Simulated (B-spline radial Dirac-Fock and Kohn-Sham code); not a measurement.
# Kohn-Sham estimates against Dirac-Fock for the levels of Mc

System: the Mc atom, configuration [Rn] 5f14 6d10 7s2 7p3 (predicted ground configuration).

The density-functional columns are spherical, spin-unpolarised Dirac-Kohn-Sham results without Breit or QED terms: −ε is minus the orbital energy of the initial state and ΔSCF the difference of two total energies, and "half-occupied" is minus the orbital energy with half an electron removed (Slater transition state). The reference in the last column comes from Dirac-Fock (average of configuration) total-energy differences with a finite nucleus, the Breit interaction including its frequency dependence, and self-energy and vacuum-polarisation corrections. All numbers are from a radial finite-basis atomic code, in eV; a selection of levels is shown. For the 1s level of heavy atoms much of the gap between ΔSCF and the reference is the Breit and QED part, -1678.9 eV here; for other levels the error of the functional can be larger.

| level | LDA half-occupied | PBE −ε | PBE ΔSCF | PBE0 −ε | Dirac-Fock |
| --- | --- | --- | --- | --- | --- |
| K (1s) | 206933.8 | 205892.8 | 207085.2 | 206173.8 | 205200.1 |
| L1 (2s) | 42605.5 | 42399.0 | 42634.4 | 42518.3 | 42522.8 |
| L2 (2p1/2) | 41768.0 | 41456.9 | 41786.1 | 41547.6 | 41436.8 |
| L3 (2p3/2) | 29006.2 | 28808.5 | 29009.3 | 28897.5 | 28962.9 |
| M1 (3s) | 11496.5 | 11435.3 | 11504.4 | 11497.0 | 11572.2 |
| M2 (3p1/2) | 11017.4 | 10944.2 | 11021.8 | 10997.3 | 11040.0 |
| M3 (3p3/2) | 7928.2 | 7871.8 | 7928.9 | 7919.4 | 7989.9 |
| M4 (3d3/2) | 7144.4 | 7073.8 | 7144.4 | 7114.3 | 7164.9 |
| M5 (3d5/2) | 6633.3 | 6568.0 | 6633.2 | 6608.2 | 6666.4 |
| N1 (4s) | 3339.1 | 3313.7 | 3342.2 | 3347.0 | 3402.7 |
| N2 (4p1/2) | 3093.9 | 3066.2 | 3095.4 | 3095.9 | 3139.7 |
| N3 (4p3/2) | 2205.9 | 2183.0 | 2206.7 | 2209.3 | 2257.2 |
| N4 (4d3/2) | 1817.0 | 1792.5 | 1817.1 | 1814.2 | 1850.0 |
| N5 (4d5/2) | 1677.7 | 1654.3 | 1677.7 | 1675.3 | 1711.6 |
| N6 (4f5/2) | 1169.3 | 1142.9 | 1169.0 | 1158.1 | 1177.2 |
| N7 (4f7/2) | 1127.7 | 1101.9 | 1127.4 | 1117.0 | 1137.1 |
| O1 (5s) | 899.4 | 885.5 | 899.4 | 901.0 | 927.7 |
| O2 (5p1/2) | 786.5 | 772.3 | 786.0 | 785.8 | 806.9 |
| O3 (5p3/2) | 525.7 | 514.6 | 526.3 | 527.7 | 552.6 |
| O4 (5d3/2) | 359.2 | 348.2 | 359.4 | 358.2 | 375.2 |
| O5 (5d5/2) | 322.9 | 312.4 | 323.2 | 322.1 | 339.3 |
| O6 (5f5/2) | 124.2 | 114.4 | 124.1 | 119.4 | 124.1 |
| O7 (5f7/2) | 116.0 | 106.4 | 116.0 | 111.4 | 116.3 |
| P1 (6s) | 182.3 | 174.2 | 181.9 | 180.5 | 191.0 |
| P3 (6p3/2) | 80.67 | 74.11 | 80.50 | 78.58 | 86.17 |
| P4 (6d3/2) | 29.94 | 24.24 | 29.78 | 26.50 | 28.57 |
| P5 (6d5/2) | 24.73 | 19.32 | 24.61 | 21.52 | 23.80 |
| Q1 (7s) | 22.60 | 18.09 | 22.40 | 19.86 | 22.05 |
| Q2,3 (7p) | 8.41 | 5.04 | 8.19 | 5.18 | 7.48 |

Task: Order the estimates of the K (1s) level by their distance from the Dirac-Fock value, nearest first.
A. PBE ΔSCF
B. LDA half-occupied
C. PBE0 −ε
D. PBE −ε

Result: D (692.7 eV), C (973.7 eV), B (1733.7 eV), A (1885.0 eV).

An eigenvalue near the reference for a deep level is a cancellation of errors: it lacks relaxation, carries self-interaction and omits Breit and QED terms.

Values without a named source are computed, but for edge energies of neutral atoms, which are taken from tables.
